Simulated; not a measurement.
The gradient vanishes at this geometry of [BH4O3]+.

```xyz
8

O      1.1286    -0.9769    -0.2139
B      0.3448     0.0782    -0.0291
O      0.5968     1.3769    -0.0283
O     -1.0546    -0.4262     0.2119
H      2.0761    -0.8090    -0.3265
H     -0.0376     2.0558     0.2303
H     -1.1925    -1.3890     0.1147
H     -1.8616     0.0900     0.0409
```
Charge +1, spin multiplicity 1.

Minimum or saddle, according to frozen-core MP2/def2-TZVP, restricted?

Minimum. Harmonic wavenumbers (cm⁻¹): 223, 362, 392, 410, 434, 545, 619, 726, 843, 917, 965, 1240, 1651, 1685, 3658, 3770, 3804, 3853. Another start of this set ends 4.65 kcal/mol lower at this level (same bonds; that end against this one: sorted bond angles differing by up to 11°; H–O–B–O torsions 1/7/173° against 4/6/8/25/155/172°; point group Cs against C1).
